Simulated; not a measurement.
Hg VIII, configuration [Xe] 4f13 5d6 (not the ground configuration).

All-electron calculation, scalar-relativistic Kohn-Sham, r2SCAN, spin-polarised, spherical densities, finite nucleus; open shells are filled with parallel spins first (spin-orbit coupling, left out, can overturn this in heavy ions); meta-GGA in the generalised Kohn-Sham scheme; Fermi nuclear charge, rms radius 5.4648 fm. Program: a radial shooting solver on a logarithmic mesh with Libxc functionals.

Energy parts (eV):
part                       energy
total                  -533436.22
kinetic                 598570.98
electron-nucleus      -1319902.18
Hartree                 197863.09
exchange-correlation     -9968.11

Orbitals (lengths in bohr, moments of r in powers of bohr; r(90%) holds 90 % of the orbital's charge):
orbital  occ.  eigenvalue (eV)       <r^4>  r(90%)      <r^2>
1s down     1        -83363.78   3.999e-07  0.0304  0.0003810
1s up       1        -83363.76   3.999e-07  0.0304  0.0003810
2s up       1        -14907.80  0.00005829   0.109   0.005796
2s down     1        -14907.06  0.00005829   0.109   0.005796
2p up       3        -12872.38  0.00004769   0.103   0.004900
2p down     3        -12871.79  0.00004768   0.103   0.004900
3s up       1        -3646.317    0.002096   0.265    0.03728
3s down     1        -3645.105    0.002094   0.265    0.03727
3p up       3        -3055.697    0.002318   0.272    0.03845
3p down     3        -3054.408    0.002315   0.272    0.03843
3d up       5        -2432.369    0.001786   0.256    0.03190
3d down     5        -2431.073    0.001784   0.256    0.03188
4s up       1        -904.8167     0.04595   0.570     0.1787
4s down     1        -902.4840     0.04603   0.570     0.1789
4p up       3        -709.5514     0.06111   0.613     0.2036
4p down     3        -707.3690     0.06117   0.613     0.2038
4d up       5        -476.8144     0.08278   0.663     0.2293
4d down     5        -474.5464     0.08267   0.663     0.2293
5s up       1        -233.0618       1.067    1.25     0.8677
5s down     1        -228.8836       1.049    1.24     0.8600
4f up       7        -219.4864      0.1390   0.750     0.2669
4f down     6        -216.9558      0.1371   0.748     0.2658
5p up       3        -177.9052       1.732    1.41      1.097
5p down     3        -173.1670       1.711    1.41      1.089
5d up       5        -111.7962       3.958    1.75      1.626
5d down     1        -106.6768       4.083    1.76      1.641

The highest occupied level is 5d down at -106.68 eV. Summed over all electrons, <r^2> = 26.06 bohr^2, which gives a Langevin (diamagnetic) susceptibility term of -20.6 x 10^-6 cm^3/mol. The spin density at the nucleus is -31.69 e/bohr^3 (1s -0.17, 2s -8.63, 3s -12.67, 4s 20.82, 5s -31.05). The electron density at the nucleus is 2.5e+06 e/bohr^3 (large components only). The density falls to 0.001 e/bohr^3 at r = 2.66 bohr.

The calculation behind this took 0.24 s of wall time on one thread (processor not recorded).
